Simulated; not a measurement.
Computed with an electronic-structure code on PBE0-D4/def2-TZVP structures; ΔE is electronic, products minus reactants. CCSD(T)/CBS is the MP2 limit (def2-TZVPP, def2-QZVPP) plus CCSD(T) − MP2 in def2-TZVPP, frozen cores. Functionals use def2-TZVPP. Each species was taken in one conformer, which may not be the lowest.

Consider the formal exchange of groups at the Al–B bond: `C[BH][AlH][OH]` + `CC=N` → `N=[CH][AlH][OH]` + `CBC`.

| level | ΔE (eV) |
| --- | --- |
| ωB97M-V | -0.61 |
| CCSD(T)/def2-SVP | -0.48 |

Task: What does CCSD(T)/CBS give? (Best estimate.)

Result: the program gave: -0.56 eV. The listed levels differ from it by -0.05, 0.08 eV.

Largest T1 diagnostic among the species: 0.013.

At CCSD(T), def2-SVP lies +0.09 eV from the extrapolated value and def2-TZVPP +0.01 eV. Leaving LDA and LC-ωPBE aside and taking each functional with its dispersion term where it has one, the values spread over 0.11 eV, from ωB97M-V to PBE0-D4. In def2-TZVPP, CCSD(T) changes the Hartree–Fock value by −0.05 eV (the triples alone add −0.01 eV) and MP2 changes it by −0.10 eV.

CCSD(T)/CBS has its own doubt, a few kJ/mol and more with outer-core shells, so smaller differences from it don't rank the levels.

Wall-clock times of runs on species here (8 to 10 atoms): CCSD(T)/def2-SVP single point (4 runs), 0.8 to 2.6 s each; PBE0-D4/def2-TZVP vibrational analysis (4 runs), 29 s to 1.8 min each. They ran on 2 threads of Arm Neoverse V2 (where recorded). Some hosts were shared with other jobs. The program was a development build.
